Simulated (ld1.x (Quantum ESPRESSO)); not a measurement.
**La: TM pseudisation with LDA (PZ), scalar-relativistic reference atom.**

The input file (ld1.x (Quantum ESPRESSO) 7.5):

```
&input
   title='La', zed=57., rel=1, dft='PZ', iswitch=3,
   config='[Xe] 4f0 5d0 6s0 6p0',
   nld=4, rlderiv=2.75, eminld=-7.0, emaxld=5.0, deld=0.02
 /
 &inputp
   pseudotype=2, tm=.true., lloc=0,
   nlcc=.true., new_core_ps=.true., rcore=0.65,
   file_pseudopw='La.UPF', file_wfcaegen='ae.wfc', file_wfcncgen='nc.wfc', file_beta='beta', file_chi='chi'
 /
4
5P  2  1   6.00   0.00  1.95  1.95  0.0
5D  3  2   0.00   0.00  2.45  2.45  0.0
4F  4  3   0.00   0.00  0.95  0.95  0.0
5S  1  0   2.00   0.00  2.55  2.55  0.0
 &test
   configts(1)='4f0 5s2 5p6 5d0 6s0 6p0'
 /
```

Command:

```bash
ld1.x < La.in > La.out
```

The program printed (shortened: banner, matrices, multipoles, cross overlaps and the repeated all-electron block are left out):

```
Program LD1 v.7.5
     --------------------------- All-electron run ----------------------------

     La
     scalar relativistic calculation

     atomic number is 57.00
     dft =PZ   lsd =0 sic =0 latt =0  beta=0.20 tr2=1.0E-14
     Exchange-correlation= PZ
                           (   1   1   0   0   0   0   0)
     mesh =1253 r(mesh) = 100.17801 a.u. xmin = -7.00 dx = 0.01250
     1 Ry =  13.60569312 eV, c = 137.03599908

     n l     nl                  e(Ry)          e(Ha)          e(eV)
     1 0     1S 1( 2.00)     -2847.0285     -1423.5142    -38735.7960
     2 0     2S 1( 2.00)      -454.7621      -227.3810     -6187.3535
     2 1     2P 1( 6.00)      -407.9703      -203.9851     -5550.7185
     3 0     3S 1( 2.00)       -98.5972       -49.2986     -1341.4837
     3 1     3P 1( 6.00)       -83.6542       -41.8271     -1138.1732
     4 0     4S 1( 2.00)       -21.2584       -10.6292      -289.2349
     4 1     4P 1( 6.00)       -16.3933        -8.1967      -223.0425
     3 2     3D 1(10.00)       -62.1282       -31.0641      -845.2978
     5 0     5S 1( 2.00)        -4.5498        -2.2749       -61.9033
     5 1     5P 1( 6.00)        -3.3010        -1.6505       -44.9131
     4 2     4D 1(10.00)        -9.3516        -4.6758      -127.2346
     4 3     4F 1( 0.00)        -2.0324        -1.0162       -27.6518
     5 2     5D 1( 0.00)        -1.7264        -0.8632       -23.4889
     6 0     6S 1( 0.00)        -1.4947        -0.7474       -20.3369
     6 1     6P 1( 0.00)        -1.1571        -0.5785       -15.7425

     final scf error:  7.5E-15 reached in  23 iterations

     Etot =  -16971.070813 Ry,   -8485.535406 Ha, -230903.181449 eV

     Ekin =   17948.013001 Ry,    8974.006500 Ha,  244195.157058 eV
     Encl =  -40991.112127 Ry,  -20495.556063 Ha, -557712.492369 eV
     Eh   =    6464.036254 Ry,    3232.018127 Ha,   87947.693601 eV
     Exc  =    -392.007940 Ry,    -196.003970 Ha,   -5333.539739 eV

     normalization and overlap integrals

     s(1S/1S) =  1.000000  <r> =   0.0251  <r2> =    0.0009  r(max) =   0.0161
     s(2S/2S) =  1.000000  <r> =   0.1075  <r2> =    0.0136  r(max) =   0.0914
     s(2P/2P) =  1.000000  <r> =   0.0943  <r2> =    0.0108  r(max) =   0.0729
     s(3S/3S) =  1.000000  <r> =   0.2856  <r2> =    0.0932  r(max) =   0.2610
     s(3P/3P) =  1.000000  <r> =   0.2835  <r2> =    0.0931  r(max) =   0.2546
     s(4S/4S) =  1.000000  <r> =   0.6544  <r2> =    0.4833  r(max) =   0.6108
     s(4P/4P) =  1.000000  <r> =   0.6934  <r2> =    0.5467  r(max) =   0.6341
     s(3D/3D) =  1.000000  <r> =   0.2601  <r2> =    0.0798  r(max) =   0.2111
     s(5S/5S) =  1.000000  <r> =   1.5370  <r2> =    2.6476  r(max) =   1.3937
     s(5P/5P) =  1.000000  <r> =   1.7544  <r2> =    3.4648  r(max) =   1.5792
     s(4D/4D) =  1.000000  <r> =   0.7675  <r2> =    0.6833  r(max) =   0.6750
     s(4F/4F) =  1.000000  <r> =   1.1127  <r2> =    1.5866  r(max) =   0.7460
     s(5D/5D) =  1.000000  <r> =   2.3745  <r2> =    6.4090  r(max) =   2.0533
     s(6S/6S) =  1.000000  <r> =   3.3895  <r2> =   12.7834  r(max) =   3.1802
     s(6P/6P) =  1.000000  <r> =   3.9466  <r2> =   17.3859  r(max) =   3.6949

     ------------------------ End of All-electron run ------------------------

     --------------------- Generating NC pseudopotential ---------------------

      Generating local pot.: lloc=0, matching radius rcloc =   2.5500

      Computing core charge for nlcc:

       r > 0.65 : true rho core
      Core charge pseudized with two Bessel functions
      Integrated core pseudo-charge :  21.49

      Wfc   5P  rcut= 1.929  Using Troullier-Martins method

      Wfc   5D  rcut= 2.477  Using Troullier-Martins method

      Wfc   4F  rcut= 0.958  Using Troullier-Martins method

     ------------------- End of pseudopotential generation -------------------

     Computing logarithmic derivative in   2.75445
     Computing logarithmic derivative in   2.75445
     Computing the partial wave expansion
       no projector for channel:   0
     R is outside the sphere for l=    1 j= 0.00
     R is outside the sphere for l=    2 j= 0.00
     R is outside the sphere for l=    3 j= 0.00

     ---------------------- Testing the pseudopotential ----------------------

     La
     scalar relativistic calculation

     atomic number is 57.00   valence charge is 11.00
     dft =PZ   lsd =0 sic =0 latt =0  beta=0.20 tr2=1.0E-14
     mesh =1253 r(mesh) = 100.17801 xmin = -7.00 dx = 0.01250

     n l     nl             e AE (Ry)        e PS (Ry)    De AE-PS (Ry)
     4 3     4F   1( 0.00)       -2.03237       -2.03211       -0.00026
     1 0     5S   1( 2.00)       -4.54981       -4.54981       -0.00000
     2 1     5P   1( 6.00)       -3.30105       -3.30106        0.00001
     3 2     5D   1( 0.00)       -1.72640       -1.72640        0.00000
     2 0     6S   1( 0.00)       -1.49473       -1.71031        0.21558  !
     3 1     6P   1( 0.00)       -1.15705       -1.15533       -0.00172

     eps = 1.4E-15  iter =  9

     Etot =  -16971.070813 Ry,   -8485.535406 Ha, -230903.181449 eV
     Etotps =  -118.604465 Ry,     -59.302233 Ha,   -1613.695954 eV

     Ekin =      13.052330 Ry,       6.526165 Ha,     177.585999 eV
     Encl =     -98.923587 Ry,     -49.461794 Ha,   -1345.923969 eV
     Ehrt =      33.832892 Ry,      16.916446 Ha,     460.319944 eV
     Ecxc =     -66.923107 Ry,     -33.461553 Ha,    -910.535255 eV
     (Ecc =     -57.318014 Ry,     -28.659007 Ha,    -779.851311 eV)
     Epseu=       0.357007 Ry,       0.178503 Ha,       4.857327 eV

     ---------------------- End of pseudopotential test ----------------------
```

Generation and configuration tests took about 2.1 s on one core of a shared server CPU.
